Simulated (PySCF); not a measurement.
Partial charges of `CC(C)C1=CP1C(C)C`

Species: C₈H₁₅P.
Atom-mapped SMILES: `[CH3:1][CH:2]([CH3:3])[C:4]1=[CH:5][P:6]1[CH:7]([CH3:8])[CH3:9]` (hydrogens: H10, H11, H12 on C1; H13 on C2; H14, H15, H16 on C3; H17 on C5; H18 on C7; H19, H20, H21 on C8; H22, H23, H24 on C9)

Cartesian coordinates in Å at the GFN2-xTB level; atoms count from 1:
```
atom  x, y, z in Å
C1    -2.0038   -1.1067    0.2560
C2    -2.1431    0.1751   -0.5655
C3    -2.7696    1.3033    0.2556
C4    -0.8278    0.5952   -1.0875
C5    -0.0376    1.5889   -1.4106
P6     0.7792   -0.0212   -1.7425
C7     1.7606   -0.2487   -0.1281
C8     3.0920    0.4872   -0.2400
C9     1.9808   -1.7327    0.1441
H10   -2.9788   -1.4596    0.5837
H11   -1.5337   -1.8845   -0.3426
H12   -1.3875   -0.9247    1.1342
H13   -2.7856   -0.0361   -1.4311
H14   -3.7523    1.0064    0.6151
H15   -2.1433    1.5367    1.1139
H16   -2.8747    2.2007   -0.3493
H17    0.0520    2.6504   -1.4740
H18    1.1714    0.1912    0.6868
H19    2.9304    1.5439   -0.4482
H20    3.6579    0.4012    0.6870
H21    3.6883    0.0661   -1.0479
H22    1.0295   -2.2527    0.2400
H23    2.5386   -2.1863   -0.6733
H24    2.5453   -1.8733    1.0652
```

Density: PBE0/pcSseg-1 (PySCF); schemes: Mulliken, IAO, Hirshfeld and ESP-fitted. Geometry: GFN2-xTB, one conformer, isolated molecule.

Q: Give the atomic charges in each scheme.

A: In e; atoms taken as equivalent share a row and are averaged (×n: the atom named and its like, n in all):

```json
{"atom": "C1/C3", "environment": "methyl carbon", "Mulliken": "-0.220", "IAO": "-0.412", "Hirshfeld": "-0.116", "ESP-fitted": "-0.658"}
{"atom": "C2", "environment": "allylic carbon", "Mulliken": "-0.306", "IAO": "-0.105", "Hirshfeld": "-0.012", "ESP-fitted": "+0.493"}
{"atom": "C4", "environment": "fully substituted alkene carbon", "Mulliken": "-0.138", "IAO": "-0.119", "Hirshfeld": "-0.020", "ESP-fitted": "-0.145"}
{"atom": "C5", "environment": "alkene CH carbon", "Mulliken": "-0.266", "IAO": "-0.339", "Hirshfeld": "-0.098", "ESP-fitted": "-0.078"}
{"atom": "P6", "environment": "phosphine phosphorus", "Mulliken": "+0.383", "IAO": "+0.380", "Hirshfeld": "+0.094", "ESP-fitted": "-0.298"}
{"atom": "C7", "environment": "sp3 carbon bound to phosphorus", "Mulliken": "-0.545", "IAO": "-0.271", "Hirshfeld": "-0.075", "ESP-fitted": "+0.594"}
{"atom": "C8/C9", "environment": "methyl carbon", "Mulliken": "-0.220", "IAO": "-0.417", "Hirshfeld": "-0.127", "ESP-fitted": "-0.584"}
{"atom": "H10 (×6)", "environment": "methyl hydrogen", "Mulliken": "+0.118", "IAO": "+0.141", "Hirshfeld": "+0.041", "ESP-fitted": "+0.168"}
{"atom": "H13", "environment": "methine hydrogen", "Mulliken": "+0.145", "IAO": "+0.154", "Hirshfeld": "+0.049", "ESP-fitted": "+0.022"}
{"atom": "H17", "environment": "vinylic hydrogen", "Mulliken": "+0.075", "IAO": "+0.170", "Hirshfeld": "+0.065", "ESP-fitted": "+0.137"}
{"atom": "H18", "environment": "methine hydrogen", "Mulliken": "+0.142", "IAO": "+0.123", "Hirshfeld": "+0.024", "ESP-fitted": "-0.068"}
{"atom": "H19 (×6)", "environment": "methyl hydrogen", "Mulliken": "+0.114", "IAO": "+0.136", "Hirshfeld": "+0.035", "ESP-fitted": "+0.137"}
```

Mean size of the charges over all atoms: ESP-fitted 0.256 e, IAO 0.208 e, Mulliken 0.178 e, Hirshfeld 0.057 e. Each set sums to the total charge, 0, to within 0.001 e. The ESP scheme is a least-squares fit of atom-centred charges to the potential on four shells outside the van der Waals surface, with the total charge fixed. The Hirshfeld scheme weights the molecular density at each point by an atom's share of the summed free-atom densities.

Some averages cover members that differ in this geometry: C8/C9, ESP-fitted -0.628 to -0.540; H19 (×6), ESP-fitted +0.117 to +0.169; C1/C3, ESP-fitted -0.676 to -0.640; H10 (×6), ESP-fitted +0.147 to +0.180 e.

Lowest charge. The schemes don't all agree: Mulliken C7 (-0.545); IAO C8/C9 (-0.417); Hirshfeld C8/C9 (-0.127); ESP-fitted C1/C3 (-0.658).

Highest charge. The schemes don't all agree: Mulliken P6 (+0.383); IAO P6 (+0.380); Hirshfeld P6 (+0.094); ESP-fitted C7 (+0.594).

Q: How many electrons does the Mulliken scheme count on C9?

A: Its own charge is -0.222 e, so Z − q = 6.222.

Q: How closely do the schemes follow one another over all atoms?

A: Correlation coefficient and root-mean-square difference: IAO with Hirshfeld 0.99, 0.170 e; Mulliken with IAO 0.89, 0.110 e; Mulliken with Hirshfeld 0.85, 0.154 e; Hirshfeld with ESP-fitted 0.59, 0.293 e; IAO with ESP-fitted 0.55, 0.280 e; Mulliken with ESP-fitted 0.13, 0.364 e.

Q: Sum the charges by element, for elements with more than one atom.

A: 
```csv
element,atoms,Mulliken,IAO,Hirshfeld,ESP-fitted
C,8,-2.135,-2.492,-0.690,-1.620
H,15,+1.752,+2.111,+0.596,+1.919
```

These values come from a run that also computed NMR shieldings. Hardware: an Arm Neoverse V1 with one thread, no GPU, on a shared host. Cost: 54 s of wall time, 0.98 GiB resident at most.
